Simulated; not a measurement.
`[CH3][Zn][NH2]` + `O[SiH3]` → `[NH2][Zn][O][SiH3]` + CH₄  (ligand exchange at a Zn–C bond)

Calculated with an electronic-structure code (gas phase, PBE0-D4/def2-TZVP geometries, no zero-point term in ΔE). CCSD(T)/CBS adds triple-zeta CCSD(T) − MP2 to the extrapolated MP2 energy (def2 sets, frozen cores). This one scheme is used for every species. DFT in def2-TZVPP. B3LYP here is the variant with VWN-RPA as its local correlation; programs differ in this. HSE06 is defined as in plane-wave codes. Scalar relativity is left out up to krypton. One conformer a species, not always the lowest.

Is it downhill or uphill in electronic energy at CCSD(T)/CBS, and by how much? (Best estimate.)

Computed: Downhill: ΔE = -19.9 kcal/mol.

What do these levels give: r2SCAN-D4, r2SCAN0-D4, HSE06-D4, B3LYP, CCSD/def2-TZVPP, CCSD/CBS(def2)? (An estimate is asked.)

Computed: r2SCAN-D4 -19.3, r2SCAN0-D4 -19.4, HSE06-D4 -17.8, B3LYP -19.1, CCSD/def2-TZVPP -20.4, CCSD/CBS(def2) -20.3 kcal/mol.

Largest T1 diagnostic among the species: 0.015.

From PBE to PBE0 (25 % exact exchange), in def2-TZVPP and without D4, ΔE moves by −1.0 kcal/mol. In def2-TZVPP, CCSD(T) changes the Hartree–Fock value by +4.0 kcal/mol (the triples alone add +0.5 kcal/mol) and MP2 by +4.3 kcal/mol.

Wall-clock times of runs on species here (5 to 9 atoms): PBE0-D4/def2-TZVPP single point (4 runs), 0.25 to 3.2 s each; PBE0-D4/def2-TZVP vibrational analysis (4 runs), 1.7 s to 1.9 min each. They ran on 2 to 4 threads of Arm Neoverse V1 or Arm Neoverse V2 (where recorded). Some hosts were shared with other jobs. The program was a development build.
